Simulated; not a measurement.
Values are calculated unless marked as measured or tabulated.
Q: Excited configurations of Cm II: one electron is placed in a higher orbital outside [Rn] 5f8. The ground configuration is [Rn] 5f7 7s2. Level of theory: Dirac Kohn-Sham, PBE, spin-unpolarised, spherical densities, finite nucleus; open shells fill j = l - 1/2 first; Fermi nuclear charge, rms radius 5.8153 fm (a radial shooting solver on a logarithmic mesh with Libxc functionals). Excitation = E - E(ground); binding = E(ion) - E, where the ion is the core of charge +2; n* = 2/sqrt(2 binding) in atomic units, and the quantum defect is n - n*.

outer orbital  excitation (eV)  binding (eV)     n*  quantum defect  eigenvalue (eV)  <r> (bohr)
6d3/2                    1.100         9.754  2.362           3.638           -6.213       3.073
6f5/2                    7.350         3.504  3.941           2.059           -2.486       8.732
7s1/2                   -1.138        11.992  2.130           4.870           -9.112       3.686
7d3/2                    6.242         4.612  3.435           3.565           -3.467       7.773
7f5/2                    8.490         2.364  4.798           2.202           -1.788       14.89

Estimate the row for 7p1/2.

A: excitation (eV) 2.169; binding (eV) 8.685; n* 2.503; quantum defect 4.497; eigenvalue (eV) -6.419; <r> (bohr) 4.532. The Delta-SCF ionisation energy is 10.854 eV (NIST Atomic Spectra Database: 12.4 eV, semi-empirical). Self-interaction in the functional shifts the binding energies and quantum defects, so they are the method's values and not measured ones. Spin polarisation and multiplet splitting are left out, so open shells lie too high by an amount that depends on their filling. A negative excitation energy means that this level of theory puts the configuration below the NIST ground configuration.

Beside tabulated values, note that spin-unpolarised runs miss the spin-polarisation part of the exchange energy of open shells.

Cost: 8 timed runs behind this took 0.26 to 0.32 s of wall time each (median 0.29 s), on one thread of Arm Neoverse N1. The hosts were shared with other jobs, which can slow a run.
